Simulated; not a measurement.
**A basis-limit estimate, worked out**

An elementary step of C₂H₈SSi, singlet (C₂H₈SSi (CC[SiH2]S) → SiH₂S ([SiH2][S]) + C₂H₆ (CC); bonds formed: C2–H5; bonds broken: Si1–C2, S4–H5). “Start” is the structure reached by relaxing down from the saddle towards the reactants; PBE0-D4/def2-TZVP structures. The saddle:

```
12
angstrom
Si -0.9757 1.1409 0.6285
C 0.6447 -0.1220 0.2492
C 0.5656 -0.9370 -1.0291
S -2.2472 -0.2070 1.4505
H -0.5312 -0.4250 0.8972
H -0.3284 2.1917 1.4576
H -1.1381 1.6478 -0.7605
H 1.2270 0.8021 0.1215
H 1.1585 -0.6466 1.0627
H -0.0481 -1.8282 -0.8846
H 0.1165 -0.3574 -1.8380
H 1.5563 -1.2591 -1.3550
```

Program: an electronic-structure code. Basis: def2-TZVPP and def2-QZVPP. Cores are frozen in the correlated methods.

Energies in eV:

| quantity | saddle | start |
| --- | --- | --- |
| Hartree–Fock, triple zeta (X = 3) | -20866.68824 | -20869.69926 |
| Hartree–Fock, quadruple zeta (X = 4) | -20867.35342 | -20870.35707 |
| MP2 correlation, X = 3 | -18.71444 | -18.03173 |
| MP2 correlation, X = 4 | -20.04192 | -19.32634 |
| CCSD(T) correlation, X = 3 | -21.02015 | -20.45765 |

(1) Work out the barrier at the basis limit: extrapolate Hartree–Fock as E(X) = E∞ + A exp(−7.88 √X) and the MP2 correlation as E(X) = E∞ + B X^−2.97 (the exponents that Neese and Valeev fitted for def2-TZVPP and QZVPP), then add CCSD(T) − MP2 in triple zeta.

T1 diagnostic: at most 0.016.

Answers

(1) Each step is linear, so take the differences first (saddle − start): Hartree–Fock 3.01102 (X = 3) and 3.00365 (X = 4); MP2 correlation -0.68271 and -0.71558; CCSD(T) correlation -0.56250.
Two points give E∞ = E(4) + w [E(4) − E(3)], with w = 1/(exp(7.88 (2 − √3)) − 1) = 0.1377 for Hartree–Fock and w = 1/((4/3)^2.97 − 1) = 0.7407 for the correlation.
Hartree–Fock: 3.00365 + 0.1377 × (-0.00737) = 3.0026 eV.
MP2 correlation: -0.71558 + 0.7407 × (-0.03287) = -0.7399 eV.
CCSD(T) − MP2: -0.56250 − (-0.68271) = 0.1202 eV.
Sum: 3.0026 + (-0.7399) + 0.1202 = 2.3829 eV, or 54.95 kcal/mol. Plain CCSD(T) in triple zeta gives 2.4485 eV, so the larger basis shifts the result by -0.0656 eV.

Labels in which every atom is bracketed show which atoms are joined, not bond orders.

For scale, one of the runs: CCSD(T)/def2-TZVPP, 258 basis functions, launched by `dft run in.yaml --threads 4 --pin off --events-out ev --progress --plain --max-ram 9574MiB`. Time: 100 s of wall clock on 4 CPU threads of an Arm Neoverse V2; the host was shared. Peak host memory: 5.6 GiB.
